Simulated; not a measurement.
`C[Si](O)(Br)O[SiH3]` + H₂ → `O[SiH](Br)O[SiH3]` + CH₄  (hydrogenolysis of the Si–C bond)

Isolated molecules relaxed with PBE0-D4/def2-TZVP; ΔE leaves out vibrations. CBS: MP2 limit from def2 TZ/QZ plus the TZ coupled-cluster correction, frozen cores. This one scheme is used for every species. Functionals use def2-TZVPP. B3LYP here is the variant with VWN-RPA as its local correlation; programs differ in this. For Br outer-core shells are correlated without core-valence functions, which leaves a few kJ/mol of doubt a bond. Scalar relativity is left out up to krypton. Each species was taken in one conformer, which may not be the lowest.

```
             level  ΔE (kcal/mol)  difference from CCSD(T)/CBS
         revPBE-D4           -0.7                          1.8
           BLYP-D4           -2.4                          0.1
           PBE0-D4           -2.4                          0.1
          BHLYP-D4           -3.8                         -1.3
          PBE-QIDH           -3.0                         -0.5
               PBE           -3.7                         -1.2
             B3LYP           -5.9                         -3.4
           r2SCAN0           -3.0                         -0.5
       HF/def2-SVP           -9.5                         -7.0
     CCSD/def2-SVP           -6.3                         -3.8
    MP2/def2-TZVPP           -1.8                          0.7
SCS-MP2/def2-TZVPP           -3.5                         -1.0
    MP2/def2-QZVPP           -1.6                          0.9
SCS-MP2/def2-QZVPP           -3.3                         -0.8
      HF/CBS(def2)           -8.6                         -6.1
    CCSD/CBS(def2)           -3.5                         -1.0
       CCSD(T)/CBS           -2.5                            0
```

Largest T1 diagnostic among the species: 0.010.

Leaving LDA and LC-ωPBE aside and taking each functional with its dispersion term where it has one, the values, not all of them listed here, spread over 3.7 kcal/mol, from B2PLYP to revPBE-D4. LDA lies +2.2 kcal/mol from PBE without D4. At CCSD(T), def2-SVP lies −3.1 kcal/mol from the extrapolated value and def2-TZVPP −0.5 kcal/mol.

CCSD(T)/CBS has its own doubt, a few kJ/mol and more with outer-core shells, so smaller differences from it don't rank the levels.

Wall times of runs on species here (2 to 13 atoms): BLYP-D4/def2-TZVPP single point (4 runs), 0.1 to 14 s each on 2 to 4 threads, plus one NVIDIA H100 GPU for one of the runs; PBE0-D4/def2-TZVPP single point (4 runs), 0.05 to 14 s each on 2 to 4 threads, plus one NVIDIA H100 GPU for one of the runs; CCSD(T)/def2-SVP single point (4 runs), 0.1 to 40 s each on 2 to 4 threads, plus one NVIDIA H100 GPU for one of the runs; PBE0-D4/def2-TZVP relaxation (4 runs), 0.15 s to 4.5 min each on 2 to 4 threads, plus one NVIDIA H100 GPU for one of the runs. The processor was AMD EPYC 7B13 (where recorded). Some hosts and some GPUs were shared, and the program was a development build.
